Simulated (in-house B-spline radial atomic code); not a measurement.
Whole-atom quantities along the 80-electron series, configuration [Xe] 4f14 5d10 5f1 6s1. Breit and QED terms are first order and not part of the total energy; the density at the nucleus is averaged over the nuclear charge. Computed with a radial B-spline atomic code at the basis-set limit: Dirac-Hartree-Fock, average of the configuration, finite nuclei.

For ions that NIST doesn't list, the configuration is carried over from the isoelectronic series.

```tsv
ion	Z	E/Z² (Eh)	Σ<r²> (bohr²)	n(0)/Z³ (bohr⁻³)	Lamb diamagnetic shielding (ppm)	repulsion over attraction	Breit energy (eV)	vacuum polarisation (eV)	Dirac less non-relativistic energy (Eh)
Lr23+	103	-3.5369	12.661	12.264	16962.4	0.11653	1512.37	-437.34	-4150.74
Rf24+	104	?	?	?	?	?	?	?	?
Db25+	105	-3.58	11.706	13.728	17611.1	0.11371	1627.53	-497.79	-4574.58
Sg26+	106	-3.6018	11.27	14.539	17947.2	0.11229	1687.97	-531.3	-4801.03
Bh27+	107	-3.6239	10.858	15.408	18291.9	0.11087	1750.42	-567.24	-5037.78
Hs28+	108	-3.6463	10.469	16.372	18646.1	0.10945	1815	-605.98	-5285.59
Mt29+	109	-3.6688	10.101	17.261	19007.6	0.10803	1881.59	-646.75	-5543.4
Ds30+	110	-3.6917	9.752	18.261	19379.8	0.1066	1950.5	-690.77	-5813.36
Rg31+	111	-3.7149	9.4207	19.423	19764	0.10516	2021.88	-738.62	-6096.52
Cn32+	112	-3.7384	9.1059	20.614	20158.7	0.10373	2095.68	-789.71	-6392.16
Fl34+	114	?	?	?	?	?	?	?	?
Mc35+	115	-3.8111	8.2496	24.844	21419.4	0.099382	2333.25	-968.26	-7364.6
Lv36+	116	?	?	?	?	?	?	?	?
Ts37+	117	-3.8616	7.7427	28.215	22331	0.096457	2506.39	-1111.59	-8090.81
Og38+	118	-3.8876	7.5061	30.134	22811.7	0.094983	2597.92	-1192.16	-8480.17
```

Q: Fill in the row of Rf24+.

A: E/Z² (Eh): -3.5583; Σ<r²> (bohr²): 12.169; n(0)/Z³ (bohr⁻³): 12.971; Lamb diamagnetic shielding (ppm): 17283; repulsion over attraction: 0.11512; Breit energy (eV): 1569.02; vacuum polarisation (eV): -466.52; Dirac less non-relativistic energy (Eh): -4357.96.

Q: Fill in the row of Fl34+.

A: E/Z² (Eh): -3.7864; Σ<r²> (bohr²): 8.5214; n(0)/Z³ (bohr⁻³): 23.289; Lamb diamagnetic shielding (ppm): 20985.1; repulsion over attraction: 0.10084; Breit energy (eV): 2251.19; vacuum polarisation (eV): -903.98; Dirac less non-relativistic energy (Eh): -7025.21.

Q: Fill in the row of Lv36+.

A: E/Z² (Eh): -3.8361; Σ<r²> (bohr²): 7.9903; n(0)/Z³ (bohr⁻³): 26.439; Lamb diamagnetic shielding (ppm): 21867; repulsion over attraction: 0.097925; Breit energy (eV): 2418.2; vacuum polarisation (eV): -1037; Dirac less non-relativistic energy (Eh): -7719.07.

Q: With what power of Z does the column «Σ<r²> (bohr²)» change over this range?

A: A fit of the logarithm of its size against log Z from Z = 103 to 118 has slope -3.84. Unscreened non-relativistic hydrogenic orbitals would give -2.

Run times: 30 timed runs behind this took 0.08 to 2.2 s of wall time each (median 0.53 s), on one thread (processor not recorded).
